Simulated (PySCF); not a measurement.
Radial density of At(65+) (astatine, charge +65)

PW91, [Ar] 3d2, high-spin 3F determinant. Computed with PySCF 2.14 in an uncontracted even-tempered set (17 s from 20 bohr⁻², ratio 2.5; 13 p from 26 bohr⁻², ratio 2.5; 7 d from 26 bohr⁻², ratio 2.5; 4 f from 89 bohr⁻², ratio 2.7; 3 g from 130 bohr⁻², ratio 2.7), with scalar relativity by spin-free X2C-1e.

| r (bohr) | 4πr²ρ (e/bohr) | 4πr²(ρα − ρβ) |
| --- | --- | --- |
| 0.0120 | 119.1 | 0.0043 |
| 0.0202 | 104.3 | 0.0822 |
| 0.0340 | 138.2 | 0.8130 |
| 0.0573 | 132.7 | 4.9388 |
| 0.0963 | 70.02 | 14.0350 |
| 0.162 | 73.69 | 11.4450 |
| 0.272 | 8.785 | 1.1340 |
| 0.458 | 0.03771 | 0.0061 |

Densities and radii are taken from the X2C orbitals without a picture-change correction, which distorts them close to the nucleus.

Spin-orbit coupling is strong in this species (close to jj coupling), so the high-spin LS determinant is a model state, not a physical level.
